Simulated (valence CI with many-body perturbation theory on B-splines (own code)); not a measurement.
The numbers below are computed, except where a source is named.
**Ac⁴⁹⁺: what each term of the Hamiltonian does**

Method: valence CI with perturbative core correlation (CI+MBPT): four valence electrons over a frozen Dirac-Fock core [Kr], a basis of 9 s, 9 p, 10 d, 8 f, 5 g, 3 h, 1 i functions for each j, with the one-electron correlation potential Σ1, the two-electron term Σ2, the three-electron term Σ3, Breit, model QED; selected CI, second order for the rest (own B-spline code, finite nucleus).

No measured spectrum was set against this ion. As an estimate, large intervals hold to a few tenths of a per cent, small ones and those within an open d or f shell to about a per cent. The list stops below the first excitations out of the core. Only levels of the ground parity were solved; by the run's estimate the other parity begins above the list, which can be wrong where configurations are misplaced.

Each rung adds one term. CI alone is the Dirac-Coulomb CI over the frozen core; QED comes last and gives the full result, which names the levels. Energies are above (4d3/2^4) J=0 on the same rung, in cm⁻¹.

Levels are named by their leading jj configuration (3d3/2^4 stands for four electrons in 3d with j = 3/2), which in mixed levels can hold well under half, so a name can repeat and another be missing. Letters in brackets count levels of one name in rising energy.

```csv
Level,CI alone,+ Σ1,+ Σ2,+ Σ3,+ Breit,Full
(4d3/2^3 4d5/2) J=1,359449,360704,361568,362260,355257,356229
(4d3/2^3 4d5/2) J=4,417969,419253,416941,416662,407390,408365
(4d3/2^3 4d5/2) J=2,427533,428830,427303,427370,419277,420270
(4d3/2^3 4d5/2) J=3,441619,442918,440271,439921,431677,432663
(4d3/2^2 4d5/2^2) J=2 [a],756308,758796,759657,760298,746274,748204
(4d3/2^2 4d5/2^2) J=0 [a],755638,758142,760464,760403,746819,748762
(4d3/2^2 4d5/2^2) J=4 [a],774970,777502,776984,777384,761537,763487
(4d3/2^2 4d5/2^2) J=3 [a],779820,782350,781651,781732,766780,768731
(4d3/2^2 4d5/2^2) J=5,802153,804697,801925,801795,784865,786809
(4d3/2^2 4d5/2^2) J=6,819796,822357,818287,818211,799776,801721
(4d3/2^2 4d5/2^2) J=1,816214,818753,818017,817859,803379,805332
(4d3/2^2 4d5/2^2) J=3 [b],830839,833367,830915,830468,815013,816952
(4d3/2^2 4d5/2^2) J=4 [b],838815,841366,838578,837378,820785,822737
(4d3/2^2 4d5/2^2) J=2 [b],841394,843934,841971,841591,826199,828151
(4d3/2^2 4d5/2^2) J=2 [c],889410,891936,892373,891465,877091,879042
(4d3/2^2 4d5/2^2) J=4 [c],914646,917198,913390,912365,896837,898794
(4d3/2^2 4d5/2^2) J=2 [d],965188,967759,964679,962789,948353,950326
(4d3/2^2 4d5/2^2) J=0 [b],1031090,1033690,1032570,1030370,1016860,1018860
(4d3/2 4d5/2^3) J=4 [a],1170830,1174590,1175930,1175750,1153520,1156440
(4d3/2 4d5/2^3) J=3 [a],1173490,1177240,1179130,1178820,1157400,1160310
(4d3/2 4d5/2^3) J=1 [a],1192650,1196390,1199140,1198410,1177740,1180650
(4d3/2 4d5/2^3) J=5,1207750,1211540,1210640,1210140,1186350,1189270
(4d3/2 4d5/2^3) J=6,1214010,1217810,1215760,1215440,1190520,1193440
(4d3/2 4d5/2^3) J=2 [a],1234180,1237950,1239030,1238530,1216820,1219740
(4d3/2 4d5/2^3) J=3 [b],1245520,1249300,1249000,1247600,1225260,1228180
(4d3/2 4d5/2^3) J=0,1275060,1278820,1277800,1274390,1252880,1255790
(4d3/2 4d5/2^3) J=1 [b],1300640,1304410,1304310,1302770,1282380,1285300
(4d3/2 4d5/2^3) J=3 [c],1304530,1308320,1307460,1305810,1284140,1287060
(4d3/2 4d5/2^3) J=4 [b],1309340,1313120,1312360,1310630,1288160,1291070
(4d3/2 4d5/2^3) J=2 [b],1321270,1325030,1323690,1321340,1300050,1302960
```

Task: How does the ionisation energy move along the ladder, and which term matters most?

Result: CI alone 2760.3, + Σ1 2763.3, + Σ2 2766.0, + Σ3 2766.0, + Breit 2763.6, + QED 2763.8 eV. The largest step is Σ1, 3.0 eV. NIST lists 2762 ± 4 eV (theoretical).

The run behind this took 1.9 min on one thread of Arm Neoverse V2. The host was shared with other jobs, which can slow a run.
